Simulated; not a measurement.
Reactions of C$_{4}$H$_{8}$Ge, SMILES `[CH3][GeH2][C]1=CC1`.

Calculated with an electronic-structure code (gas phase, PBE0-D4/def2-TZVP geometries, no zero-point term in ΔE). CCSD(T)/CBS is the MP2 limit (def2-TZVPP, def2-QZVPP) plus CCSD(T) − MP2 in def2-TZVPP, frozen cores. This one scheme is used for every species, atoms too. Functionals use def2-TZVPP. Open shells (•) are unrestricted, without spin–orbit coupling. Spin–orbit coupling would lower the free atoms: a little for C; clearly for Ge. Elements past krypton have def2 core potentials. Bonds to Ge, I are less sure, by a few kJ/mol each and by 10 to 20 or more in all where they break to atoms, as the def2 sets lack core-valence functions. Scalar relativity is left out up to krypton. One conformer a species, not always the lowest.

```csv
reaction,CCSD(T)/CBS(def2) (kJ/mol)
`[CH3][GeH2][C]1=CC1` + HI → `[CH3][GeH2][I]` + `C1=CC1`,-83
`[CH3][GeH2][C]1=CC1` → `C=[CH][GeH]1[CH2][CH2]1`,-57
`[CH3][GeH2][C]1=CC1` → `[GeH3][C]1=CC1` + `[CH2]` (triplet),466
`[CH3][GeH2][C]1=CC1` + H₂ → `[GeH3][C]1=CC1` + CH₄,-37
`[CH3][GeH2][C]1=CC1` + H₂S → `SC1=CC1` + `[CH3][GeH3]`,38
`[CH3][GeH2][C]1=CC1` + `[SiH3][AlH][Cl]` → `[CH3][Al]([SiH3])[Cl]` + `[GeH3][C]1=CC1`,-19
`[CH3][GeH2][C]1=CC1` → `C=[C]1[CH2][GeH]1[CH3]`,?
`[CH3][GeH2][C]1=CC1` → 4 C• + Ge• + 8 H•,?
`[CH3][GeH2][C]1=CC1` + `CCCS` → `CCCSC` + `[GeH3][C]1=CC1`,?
`[CH3][GeH2][C]1=CC1` + `C=N` → `C=[N][GeH2][CH3]` + `C1=CC1`,6
```

(1) Fill in the missing values. (An estimate is asked.)

Largest T1 diagnostic: 0.012, for `C=N`.

## Answers

(1) The program gave: `[CH3][GeH2][C]1=CC1` → `C=[C]1[CH2][GeH]1[CH3]`: -44.4 kJ/mol; `[CH3][GeH2][C]1=CC1` → 4 C• + Ge• + 8 H•: +4887.3 kJ/mol; `[CH3][GeH2][C]1=CC1` + `CCCS` → `CCCSC` + `[GeH3][C]1=CC1`: +34.6 kJ/mol.

Wall-clock times of runs on species here (2 to 15 atoms): PBE0-D4/def2-TZVPP single point (19 runs), 0.05 to 4.7 s each on 2 to 4 threads, plus one NVIDIA H100 GPU for 3 of the runs; MP2/def2-QZVPP single point (12 runs), 4.5 to 47 s each on 2 to 4 threads, plus one NVIDIA H100 GPU for 3 of the runs. They ran on various AMD EPYC, Arm Neoverse and Intel Xeon processors (where recorded). Some hosts and some GPUs were shared, and the program was a development build.
